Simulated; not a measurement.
Ds I, 110 electrons, occupied as [Rn] 5f14 6d9.25 7s0.75 (fractional occupations, a model configuration).

Method: scalar-relativistic Kohn-Sham, SCAN, spin-polarised, spherical densities, finite nucleus; open shells are filled with parallel spins first (spin-orbit coupling, left out, can overturn this in heavy ions); meta-GGA in the generalised Kohn-Sham scheme; Fermi nuclear charge, rms radius 6.05 fm (estimated from 0.836 A^(1/3) + 0.57 fm); computed with a radial shooting solver on a logarithmic mesh with Libxc functionals.

Energy parts (hartree):
total: -44680.9862
kinetic: 58220.3562
electron-nucleus: -118267.9907
Hartree: 16026.9595
exchange-correlation: -660.3112

Orbitals (lengths in bohr, moments of r in powers of bohr; r(90%) holds 90 % of the orbital's charge):
| orbital | occ. | eigenvalue (hartree) | <r^4> | r(90%) |
|---|---|---|---|---|
| 1s up | 1 | -6728.573 | 6.992e-08 | 0.0193 |
| 1s down | 1 | -6728.572 | 6.992e-08 | 0.0193 |
| 2s up | 1 | -1358.963 | 8.608e-06 | 0.0674 |
| 2s down | 1 | -1358.962 | 8.608e-06 | 0.0674 |
| 2p up | 3 | -1034.196 | 0.00001010 | 0.0700 |
| 2p down | 3 | -1034.195 | 0.00001010 | 0.0700 |
| 3s up | 1 | -362.8149 | 0.0003054 | 0.164 |
| 3s down | 1 | -362.8145 | 0.0003054 | 0.164 |
| 3p up | 3 | -275.7343 | 0.0004420 | 0.180 |
| 3p down | 3 | -275.7339 | 0.0004420 | 0.180 |
| 3d up | 5 | -220.6007 | 0.0003559 | 0.171 |
| 3d down | 5 | -220.6000 | 0.0003559 | 0.171 |
| 4s up | 1 | -102.6630 | 0.005725 | 0.339 |
| 4s down | 1 | -102.6620 | 0.005725 | 0.339 |
| 4p up | 3 | -74.42387 | 0.009102 | 0.381 |
| 4p down | 3 | -74.42304 | 0.009102 | 0.381 |
| 4d up | 5 | -53.34001 | 0.01112 | 0.402 |
| 4d down | 5 | -53.33888 | 0.01112 | 0.402 |
| 4f up | 7 | -33.51115 | 0.01029 | 0.396 |
| 4f down | 7 | -33.50991 | 0.01029 | 0.396 |
| 5s up | 1 | -25.93322 | 0.08488 | 0.661 |
| 5s down | 1 | -25.93168 | 0.08490 | 0.661 |
| 5p up | 3 | -16.64104 | 0.1516 | 0.765 |
| 5p down | 3 | -16.64020 | 0.1516 | 0.765 |
| 5d up | 5 | -9.02191 | 0.2645 | 0.882 |
| 5d down | 5 | -9.02044 | 0.2643 | 0.882 |
| 6s up | 1 | -4.29601 | 1.610 | 1.38 |
| 6s down | 1 | -4.28750 | 1.611 | 1.38 |
| 5f up | 7 | -2.04638 | 0.7528 | 1.14 |
| 5f down | 7 | -2.04205 | 0.7491 | 1.14 |
| 6p up | 3 | -1.92696 | 4.327 | 1.77 |
| 6p down | 3 | -1.91568 | 4.355 | 1.77 |
| 7s up | 0.75 | -0.31019 | 101.1 | 3.90 |
| 6d up | 5 | -0.21672 | 40.24 | 3.05 |
| 6d down | 4.25 | -0.19760 | 39.13 | 3.01 |

The highest occupied level is 6d down at -5.377 eV. The density falls to 0.001 e/bohr^3 at r = 4.41 bohr. The electron density at the nucleus is 3.361e+07 e/bohr^3 (large components only).

Empty levels of this run are not shown, since the potential may be unsettled where no density lies.

Timing: the run behind this took 0.5 s of wall time on one thread (processor not recorded).
